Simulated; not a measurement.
C4H10GeO, SMILES `CC(C)(C)[O][GeH]`. Total charge 0; spin multiplicity 1.

Cartesian coordinates in Å:
```
C 1.3135 -0.0392 0.5101
C -0.0711 0.2106 -0.0685
C -0.0134 1.2773 -1.1498
C -0.6687 -1.0759 -0.6182
O -0.9290 0.7430 0.9498
Ge -1.4686 0.0820 2.5050
H 1.9956 -0.3998 -0.2631
H 1.2687 -0.7918 1.3008
H 1.7213 0.8859 0.9241
H -1.0143 1.4753 -1.5379
H 0.6247 0.9580 -1.9772
H 0.3856 2.2076 -0.7409
H -1.6722 -0.8889 -1.0072
H -0.0535 -1.4712 -1.4297
H -0.7277 -1.8362 0.1641
H -0.6908 -1.3367 2.4387
```

Question: List the harmonic frequencies (cm⁻¹, unscaled) at PBE0-D4/def2-TZVP. (An estimate is asked.)

Answer: the program gave: 109, 168, 218, 255, 279, 283, 296, 361, 376, 453, 485, 614, 797, 808, 924, 926, 955, 981, 1047, 1050, 1210, 1271, 1276, 1386, 1388, 1412, 1462, 1476, 1476, 1490, 1491, 1509, 1817, 3046, 3048, 3055, 3126, 3128, 3129, 3131, 3136, 3138.

Question: Is this a minimum?

Answer: Yes, all 42 modes are real.

Question: Give the ideal-gas thermochemistry at 298.15 K and 1 bar (rigid rotor, harmonic oscillator; point group Cs, symmetry number 1).

Answer: Zero-point energy 346.8 kJ/mol; H(298) − E = 371.1 kJ/mol; entropy 370.0 J/(mol·K), of which translation 171.1, rotation 118.4, vibration 80.6; G(298) − E = 260.8 kJ/mol.

Wall-clock times of runs on this molecule (16 atoms): PBE0-D4/def2-TZVP relaxation, 45 s; PBE0-D4/def2-TZVP vibrational analysis, 5.5 min. They ran on 4 threads of Intel Xeon 6975P-C. The hosts were shared, so the times are rough. The program was a development build.
